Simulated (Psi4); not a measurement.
H7Ge3, charge +1, singlet, geometry from GFN2-xTB (a state made from the parent by changing its charge), atoms displaced at random by about 0.03 Å a coordinate; HF/STO-3G, gradient (Psi4 1.11).

Here is a job for Psi4.
```
memory 2 GB

molecule mol {
1 1
  Ge    2.406059    0.352063    0.197071
  Ge    0.014623   -0.210501   -0.383594
  Ge   -2.359662   -0.048454    0.170998
  H     2.985445   -1.075991    0.513117
  H     2.394116    1.217466    1.431397
  H     3.000039    0.983859   -1.025603
  H     0.069059   -1.073297   -1.732641
  H    -2.888742   -1.445798    0.306160
  H    -3.055453    0.654722   -0.954594
  H    -2.527486    0.704211    1.454080
symmetry c1
no_reorient
no_com
}

set basis sto-3g
set reference rhf

gradient('scf')
print_variables()
```

The log (banner, timings and long lists left out):

```
gradient() will perform analytic gradient computation.

   => Loading Basis Set <=

    Name: STO-3G
    Role: ORBITAL
    Keyword: BASIS

         ---------------------------------------------------------
                                   SCF
               by Justin Turney, Rob Parrish, Andy Simmonett
                          and Daniel G. A. Smith
                              RHF Reference
         ---------------------------------------------------------

  ==> Geometry <==

    Molecular point group: c1
    Full point group: C1

    Geometry (in Angstrom), charge = 1, multiplicity = 1:

       Center              X                  Y                   Z               Mass
    ------------   -----------------  -----------------  -----------------  -----------------
         GE           2.406059000000     0.352063000000     0.197071000000    73.921177761000
         GE           0.014623000000    -0.210501000000    -0.383594000000    73.921177761000
         GE          -2.359662000000    -0.048454000000     0.170998000000    73.921177761000
         H            2.985445000000    -1.075991000000     0.513117000000     1.007825032230
         H            2.394116000000     1.217466000000     1.431397000000     1.007825032230
         H            3.000039000000     0.983859000000    -1.025603000000     1.007825032230
         H            0.069059000000    -1.073297000000    -1.732641000000     1.007825032230
         H           -2.888742000000    -1.445798000000     0.306160000000     1.007825032230
         H           -3.055453000000     0.654722000000    -0.954594000000     1.007825032230
         H           -2.527486000000     0.704211000000     1.454080000000     1.007825032230

  Running in c1 symmetry.

  Rotational constants: A =      0.42535  B =      0.01872  C =      0.01818 [cm^-1]
  Rotational constants: A =  12751.58868  B =    561.24691  C =    545.16416 [MHz]
  Nuclear repulsion =  690.646047655251664

  Charge       = 1
  Multiplicity = 1
  Electrons    = 102
  Nalpha       = 51
  Nbeta        = 51

  ==> Algorithm <==

  SCF Algorithm Type is DF.
  DIIS enabled.
  MOM disabled.
  Fractional occupation disabled.
  Guess Type is SAD.
  Energy threshold   = 1.00e-08
  Density threshold  = 1.00e-08
  Integral threshold = 1.00e-12

  ==> Primary Basis <==

  Basis Set: STO-3G
    Blend: STO-3G
    Number of shells: 31
    Number of basis functions: 61
    Number of Cartesian functions: 64
    Spherical Harmonics?: true
[...]
  @DF-RHF Final Energy: -6159.20668066061808
    Total Energy =                      -6159.2066806606180762
[...]
         H            2.394116000000     1.217466000000     1.431397000000     1.007825032230
         H            3.000039000000     0.983859000000    -1.025603000000     1.007825032230
         H            0.069059000000    -1.073297000000    -1.732641000000     1.007825032230
         H           -2.888742000000    -1.445798000000     0.306160000000     1.007825032230
         H           -3.055453000000     0.654722000000    -0.954594000000     1.007825032230
         H           -2.527486000000     0.704211000000     1.454080000000     1.007825032230

  Nuclear repulsion =  690.646047655251664

  ==> Basis Set <==

  Basis Set: STO-3G
    Blend: STO-3G
    Number of shells: 31
    Number of basis functions: 61
    Number of Cartesian functions: 64
    Spherical Harmonics?: true
    Max angular momentum: 2

  ==> DFJKGrad: Density-Fitted SCF Gradients <==

    Gradient:                    1
    J tasked:                  Yes
    K tasked:                  Yes
    wK tasked:                  No
    Integrals threads:           1
    Schwarz Cutoff:          1E-12
    Fitting Condition:       1E-10

   => Auxiliary Basis Set <=

  Basis Set: (STO-3G AUX)
    Blend: DEF2-UNIVERSAL-JKFIT
    Number of shells: 222
    Number of basis functions: 924
    Number of Cartesian functions: 1253
    Spherical Harmonics?: true
    Max angular momentum: 5

  -Total Gradient:
     Atom            X                  Y                   Z
    ------   -----------------  -----------------  -----------------
       1       -0.006389547370     0.021396072475    -0.016949602717
       2       -0.012109187921     0.026844667168     0.048680451851
       3        0.024700883338    -0.004377006439    -0.013338006952
       4        0.018086267657    -0.045168937032     0.011747708953
       5        0.000113575979     0.015890715402     0.026594060408
       6        0.013376235238     0.011752085951    -0.022073918597
       7        0.000922088381    -0.027628056353    -0.043665365891
       8       -0.014926357306    -0.023213117580     0.003564804692
       9       -0.017985863690     0.011722824907    -0.017159371670
      10       -0.005788094249     0.012780751405     0.022599239824

  Variable Map:
  ----------------------------------------------------------------------------
[...]
  Array Variable Map:
  ----------------------------------------------------------------------------
[...]
[...]
```
